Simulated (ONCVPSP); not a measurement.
## Pseudopotentials across the periodic table

Generated with ld1.x 7.5 (TM, RRKJ, ultrasoft, PAW), atompaw 4.2 or ONCVPSP 4.0.1. The cutoff is in Ry: for ld1.x and atompaw files where the sum of valence levels is converged to 10 mRy in a Bessel basis, for ONCV files where the hardest occupied wave has 1 mHa per electron of residual kinetic energy. The error is the largest all-electron minus pseudo excitation energy over each file’s own four to seven test configurations (ionisations up to +4, promotions, holes and added fractions of an electron), all of which were solved. The labels leave out finer settings (local radius, basis sizes, second energies), which also bear on the numbers. Spin-polarised tests are not counted. The rows are a selection from randomly drawn settings: files with unsolved tests, undetermined cutoffs or missed reference levels are left out.

A true bound ghost makes a file unfit for plane-wave use even where its test errors are small: the radial tests pick states by their node count and pass the ghost by.

```tsv
element	potential	cutoff (Ry)	largest error (meV)	bound ghosts
F	ONCV, LDA (Perdew-Wang 92), fully relativistic, rc 0.78/1.34 (sp), local s, core correction yes, reference 2s2 2p5, qcut 11.1/12.9, projectors 0/2	113	+514	none
Si	ONCV, PBE, scalar-relativistic, rc 1.40/1.60/1.70 (spd), local smoothed, core correction yes, reference 3s2 3p1.75, qcut 6/5/6.4, projectors 2/1/2	57	+2.2	s
Mn	ONCV, PBEsol, scalar-relativistic, rc 2.55/2.00/1.60 (spd), local smoothed, core correction yes, reference 3d5 4s0.5, qcut 3/5/8.4, projectors 1/1/2	61	-19	none
Co	ONCV, PBE, scalar-relativistic, rc 1.40/1.25/1.25 (spd), local d, core correction no, reference 3s2 3p6 3d7 4s2, qcut 9/11.8/11.4, projectors 3/3/0	107	-53	none
Rb	ONCV, PBE, scalar-relativistic, rc 2.15/2.25/1.90 (spd), local smoothed, core correction no, reference 4s2 4p6 5s1, qcut 6.6/6.1/5.6, projectors 2/3/1	25	-29	none
```

(1) Fill in the row for Pa: ONCV, PBE, fully relativistic, rc 2.80/2.30/3.80/2.00 (spdf), local smoothed, core correction yes, reference 5f2 6s2 6p6 6d1 7s1.5, qcut 4.5/6.5/3.7/9.6, projectors 2/2/2/3.

(2) Fill in the row for Sc: ONCV, PBE, non-relativistic, rc 2.10/1.10/1.40 (spd), local smoothed, core correction yes, reference 3s2 3p6 3d1 4s1.75, qcut 6.9/8.7/7.2, projectors 2/1/2.

Answers

(1) cutoff 65 Ry, largest error -305 meV, bound ghosts: none.

(2) cutoff 148 Ry, largest error +7.8 meV, bound ghosts: none.

Run times: 7 timed runs behind this took 4.7 to 36 s of wall time each (median 7.9 s), on one thread (processor not recorded).
